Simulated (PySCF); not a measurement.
Isomers of C5H14N2Si2, mass 158.070 u with the commonest isotopes. Method used: PBE0/pcSseg-1 in PySCF (dipole) on a GFN2-xTB geometry, gas phase. One conformer each, none proved a minimum here; rigid rotors.

**Question.** Order these by rotational constant B, largest first.
A. `[CH3:1][C:2]([CH3:3])([SiH2:4][NH2:5])[SiH2:6][CH2:7][C:8]#[N:9]` with C1–C2–Si4–N5 56°, C2–Si4–N5–H 51° and -172°, C1–C2–Si6–C7 65°, C2–Si6–C7–C8 178°
B. `[CH3:1]/[CH:2]=[CH:3]\[Si@@H:4]1[CH2:5][NH:6][CH2:7][SiH2:8][NH:9]1` with C2–C3–Si4–C5 -175°, C3–Si4–C5–N6 -162°, Si4–C5–N6–C7 68°, C5–N6–C7–Si8 -66°, N6–C7–Si8–N9 39°
C. `[CH3:1][N:2]([CH3:3])[SiH2:4][CH2:5][SiH2:6][CH2:7][C:8]#[N:9]` with C1–N2–Si4–C5 -38°, N2–Si4–C5–Si6 90°, Si4–C5–Si6–C7 69°, C5–Si6–C7–C8 59°
D. `[CH2:1]=[CH:2][CH2:3][N:4]1[SiH2:5][CH2:6][NH:7][Si@H:8]1[CH3:9]` with C1–C2–C3–N4 -126°, C2–C3–N4–Si5 -91°, C3–N4–Si5–C6 180°, N4–Si5–C6–N7 -18°, Si5–C6–N7–Si8 25°, C6–N7–Si8–C9 -140°

**Answer.** D (959.7 MHz), B (694.9 MHz), A (572.5 MHz), C (509.7 MHz).

**Question.** Order these by out-of-plane moment Σ m c² = (Ia + Ib − Ic)/2, largest first.
A. `[CH3:1][C:2]([CH3:3])([SiH2:4][NH2:5])[SiH2:6][CH2:7][C:8]#[N:9]` with C1–C2–Si4–N5 56°, C2–Si4–N5–H 51° and -172°, C1–C2–Si6–C7 65°, C2–Si6–C7–C8 178°
B. `[CH2:1]=[CH:2][CH2:3][N:4]1[SiH2:5][CH2:6][NH:7][Si@H:8]1[CH3:9]` with C1–C2–C3–N4 -126°, C2–C3–N4–Si5 -91°, C3–N4–Si5–C6 180°, N4–Si5–C6–N7 -18°, Si5–C6–N7–Si8 25°, C6–N7–Si8–C9 -140°
C. `[CH3:1]/[CH:2]=[CH:3]\[Si@@H:4]1[CH2:5][NH:6][CH2:7][SiH2:8][NH:9]1` with C2–C3–Si4–C5 -175°, C3–Si4–C5–N6 -162°, Si4–C5–N6–C7 68°, C5–N6–C7–Si8 -66°, N6–C7–Si8–N9 39°
D. `[CH3:1][N:2]([CH3:3])[SiH2:4][CH2:5][SiH2:6][CH2:7][C:8]#[N:9]` with C1–N2–Si4–C5 -38°, N2–Si4–C5–Si6 90°, Si4–C5–Si6–C7 69°, C5–Si6–C7–C8 59°

**Answer.** A (72.19 u·Å²), D (50.83 u·Å²), B (44.56 u·Å²), C (36.02 u·Å²).

**Question.** Order these by radius of gyration √(Σ m r²/M), largest first.
A. `[CH3:1][C:2]([CH3:3])([SiH2:4][NH2:5])[SiH2:6][CH2:7][C:8]#[N:9]` with C1–C2–Si4–N5 56°, C2–Si4–N5–H 51° and -172°, C1–C2–Si6–C7 65°, C2–Si6–C7–C8 178°
B. `[CH3:1]/[CH:2]=[CH:3]\[Si@@H:4]1[CH2:5][NH:6][CH2:7][SiH2:8][NH:9]1` with C2–C3–Si4–C5 -175°, C3–Si4–C5–N6 -162°, Si4–C5–N6–C7 68°, C5–N6–C7–Si8 -66°, N6–C7–Si8–N9 39°
C. `[CH2:1]=[CH:2][CH2:3][N:4]1[SiH2:5][CH2:6][NH:7][Si@H:8]1[CH3:9]` with C1–C2–C3–N4 -126°, C2–C3–N4–Si5 -91°, C3–N4–Si5–C6 180°, N4–Si5–C6–N7 -18°, Si5–C6–N7–Si8 25°, C6–N7–Si8–C9 -140°
D. `[CH3:1][N:2]([CH3:3])[SiH2:4][CH2:5][SiH2:6][CH2:7][C:8]#[N:9]` with C1–N2–Si4–C5 -38°, N2–Si4–C5–Si6 90°, Si4–C5–Si6–C7 69°, C5–Si6–C7–C8 59°

**Answer.** D (2.696 Å), A (2.572 Å), B (2.418 Å), C (2.226 Å).

```json
{"SMILES": "C=CCN1[SiH2]CN[Si@H]1C", "point group": "C1", "Ia (u·Å²)": "301.17", "Ib (u·Å²)": "526.62", "Ic (u·Å²)": "738.68", "κ": "-0.45", "μa (D)": "0.50", "μb (D)": "0.41", "μc (D)": "0.13"}
{"SMILES": "CN(C)[SiH2]C[SiH2]CC#N", "point group": "C1", "Ia (u·Å²)": "208.25", "Ib (u·Å²)": "991.55", "Ic (u·Å²)": "1098.14", "κ": "-0.95", "μa (D)": "3.48", "μb (D)": "2.67", "μc (D)": "1.55"}
{"SMILES": "C/C=C\\[Si@@H]1CNC[SiH2]N1", "point group": "C1", "Ia (u·Å²)": "233.06", "Ib (u·Å²)": "727.32", "Ic (u·Å²)": "888.35", "κ": "-0.84", "μa (D)": "1.56", "μb (D)": "0.92", "μc (D)": "0.14"}
{"SMILES": "CC(C)([SiH2]N)[SiH2]CC#N", "point group": "C1", "Ia (u·Å²)": "234.76", "Ib (u·Å²)": "882.81", "Ic (u·Å²)": "973.19", "κ": "-0.93", "μa (D)": "5.88", "μb (D)": "0.19", "μc (D)": "0.60"}
```

Run times: 4 timed runs behind this (PBE0/pcSseg-1 NMR shielding; inputs of 23 atoms) needed 40 s to 2 min of wall time each, on one thread of various Arm Neoverse and Intel Xeon processors. The hosts were shared with other jobs, which can slow a run.
